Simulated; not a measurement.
Results of a calculation; reference values are marked as such.
Minus the highest occupied eigenvalue as an estimate of the ionisation energy, Rn20+ to Rn39+. The LB94 potential has the -1/r tail that LDA and GGA lack but no energy functional. Code: a radial shooting solver on a logarithmic mesh with Libxc functionals. Model: Dirac Kohn-Sham, LB94 model potential, spin-unpolarised, spherical densities, finite nucleus; open shells fill j = l - 1/2 first; Fermi nuclear charge, rms radius 5.6915 fm.

species           configuration   HOMO  -e(HOMO) (eV)  <r> (bohr)  IE, NIST (eV)    kind
Rn20+    [Kr] 4d10 4f14 5s2 5p4  5p3/2         535.98       0.801            550  theory
Rn21+    [Kr] 4d10 4f14 5s2 5p3  5p3/2         565.32       0.794            580  theory
Rn22+    [Kr] 4d10 4f14 5s2 5p2  5p1/2         639.80       0.732            640  theory
Rn23+    [Kr] 4d10 4f14 5s2 5p1  5p1/2         671.99       0.725            680  theory
Rn24+        [Kr] 4d10 4f14 5s2  5s1/2         759.43       0.700            760  theory
Rn25+        [Kr] 4d10 4f14 5s1  5s1/2         793.47       0.694            800  theory
Rn26+            [Kr] 4d10 4f14  4f7/2         896.39       0.391            850  theory
Rn27+            [Kr] 4d10 4f13  4f7/2         950.81       0.385            920  theory
Rn28+            [Kr] 4d10 4f12  4f7/2         1006.4       0.380            980  theory
Rn29+            [Kr] 4d10 4f11  4f7/2         1063.1       0.375           1050  theory
Rn30+            [Kr] 4d10 4f10  4f7/2         1120.9       0.371           1110  theory
Rn31+             [Kr] 4d10 4f9  4f7/2         1179.9       0.366           1180  theory
Rn32+             [Kr] 4d10 4f8  4f7/2         1240.0       0.362           1250  theory
Rn33+             [Kr] 4d10 4f7  4f7/2         1301.1       0.358           1310  theory
Rn34+             [Kr] 4d10 4f6  4f5/2         1373.0       0.350           1390  theory
Rn35+             [Kr] 4d10 4f5  4f5/2         1436.9       0.346           1460  theory
Rn36+             [Kr] 4d10 4f4  4f5/2         1501.8       0.342           1520  theory
Rn37+             [Kr] 4d10 4f3  4f5/2         1567.8       0.338           1590  theory
Rn38+             [Kr] 4d10 4f2  4f5/2         1634.9       0.334           1660  theory
Rn39+             [Kr] 4d10 4f1  4f5/2         1703.0       0.331           1720  theory

Reference values: NIST Atomic Spectra Database (exp. = measured, semi-emp. = semi-empirical, theory = theoretical value adopted there). Spin polarisation and multiplet splitting are left out.

Beside tabulated values, note that spin-unpolarised runs miss the spin-polarisation part of the exchange energy of open shells.

Run times: 20 timed runs behind this took 0.15 to 0.19 s of wall time each (median 0.17 s), on one thread (processor not recorded).
